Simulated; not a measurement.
C₂₂⁻. The state is a doublet with charge -1. Geometry PBE-D4/def2-SVP.

```xyz
22

C    -1.915   -2.332   -1.062
C     2.143   -0.813   -1.757
C     3.152    0.209   -1.797
C     0.447   -2.377   -2.373
C     1.327   -0.665   -0.533
C     0.576    0.788    1.283
C    -3.496   -0.956    0.540
C    -1.614    1.417    1.748
C     3.147    1.249   -1.068
C    -2.276   -1.467   -0.017
C    -0.521   -2.219   -1.380
C    -3.025    1.250    1.832
C     0.066   -1.316   -0.383
C    -3.415    0.108    1.286
C     1.590   -1.836   -2.553
C     1.743    2.674    0.767
C     0.634    2.246    1.544
C     1.551    0.416    0.345
C     2.356    1.612    0.054
C    -0.712    2.527    1.855
C    -0.759    0.311    1.231
C    -0.998   -0.825    0.436
```

Single mean-field runs in def2-TZVP are fitted with def2-universal-jkfit. At PBE-D4/def2-SVP, PBE-D4/def2-TZVP, PBE0-D4/def2-SVP, PBE0-D4/def2-TZVP and others the charge -1 doublet is spin-contaminated (final ⟨S²⟩ up to 1.82, 0.75 for a pure state). The structure comes from a short search, and lower isomers may exist.

Q: Estimate the α-spin orbital energies around the gap (eV) with PBE-D4/def2-SVP, PBE-D4/def2-TZVP, PBE0-D4/def2-SVP, PBE0-D4/def2-TZVP, CAM-B3LYP-D4/def2-TZVP.

A: 
```csv
orbital,PBE-D4/def2-SVP,PBE-D4/def2-TZVP,PBE0-D4/def2-SVP,PBE0-D4/def2-TZVP,CAM-B3LYP-D4/def2-TZVP
HOMO−13,-5.28,-5.46,-6.53,-6.64,-8.03
HOMO−12,-5.18,-5.35,-6.50,-6.59,-7.93
HOMO−11,-4.63,-4.79,-5.93,-6.02,-7.37
HOMO−10,-4.13,-4.34,-5.60,-5.73,-7.15
HOMO−9,-3.87,-4.05,-5.31,-5.43,-6.82
HOMO−8,-3.80,-3.98,-4.97,-5.07,-6.38
HOMO−7,-3.59,-3.76,-4.89,-4.98,-6.22
HOMO−6,-3.38,-3.55,-4.70,-4.79,-6.14
HOMO−5,-3.02,-3.18,-4.57,-4.64,-5.93
HOMO−4,-2.91,-3.09,-4.14,-4.23,-5.33
HOMO−3,-2.83,-2.98,-3.99,-4.07,-5.11
HOMO−2,-2.30,-2.47,-3.22,-3.32,-4.35
HOMO−1,-1.72,-1.90,-2.49,-2.64,-3.90
HOMO,-1.52,-1.75,-2.38,-2.52,-3.49
LUMO,-1.00,-1.19,-0.53,-0.65,0.21
LUMO+1,-0.94,-1.16,0.09,-0.11,0.88
LUMO+2,-0.18,-0.41,0.62,0.43,1.53
LUMO+3,0.17,-0.11,1.01,0.75,1.87
LUMO+4,0.65,0.46,1.52,1.37,2.42
LUMO+5,1.69,1.40,2.52,2.38,3.46
β HOMO,-1.48,-1.70,-2.37,-2.48,-3.50
β LUMO,-1.01,-1.25,-0.40,-0.52,0.31
```

Wall time of the runs with 22 atoms in the input: PBE-D4/def2-TZVP single point, 23 s; PBE-D4/def2-SVP single point, 24 s; PBE0-D4/def2-SVP single point, 29 s; PBE0-D4/def2-TZVP single point, 35 s; CAM-B3LYP-D4/def2-TZVP single point, 45 s. They ran on one NVIDIA H100 GPU, with 2 threads of AMD EPYC 7R13. Launch command: `dft run in.yaml --threads 2 --pin off --events-out ev --progress --plain --max-ram 32768MiB --backend cuda --devices 0, --max-vram 18GiB`. The times give a sense of scale, and aren't a controlled comparison. The hosts and some GPUs were shared, and the program was a development build.
